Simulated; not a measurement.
Fractional charge and spin in the 7s shell of actinium: the spin-up occupation runs from 0 to 1 and the spin-down occupation from 0 to 1; the fullest corner is Ac, [Rn] 6d(up 0.5, down 0.5) 7s(up 1, down 1). Method: scalar-relativistic Kohn-Sham, r2SCAN, spin-polarised, spherical densities, finite nucleus; meta-GGA in the generalised Kohn-Sham scheme; Fermi nuclear charge, rms radius of each element as measured or else 0.836 A^(1/3) + 0.57 fm; computed with a radial shooting solver on a logarithmic mesh with Libxc functionals. Energy (eV) minus the two flat planes that join the four corners (they meet along the diagonal where the two added fractions sum to one electron); zero is where a piecewise linear energy would lie.

down \ up       0    0.25     0.5    0.75       1
0           0.000  -0.381  -0.513  -0.384   0.000
0.25       -0.381  -0.412  -0.199   0.265  -0.343
0.5        -0.513  -0.199   0.352  -0.178  -0.462
0.75       -0.384   0.265  -0.178  -0.385  -0.348
1           0.000  -0.343  -0.462  -0.348   0.000

Corners above the fullest one (they belong to Ac+ and the next ion): (up 1, down 0) 5.900 eV, (up 0, down 1) 5.900 eV, (up 0, down 0) 17.087 eV. With half an added electron in each spin the energy lies 0.352 eV from the planes, and with half an added electron in spin up alone -0.513 eV. The planes are only a guide here: the flat-plane condition holds for ground states with one frontier orbital, while this shell lies below other occupied shells, so the corners above the fullest one are inner-hole states and not the ground states of those ions.

Run times: 15 timed runs behind this took 0.58 to 0.75 s of wall time each (median 0.7 s), on one thread (processor not recorded).
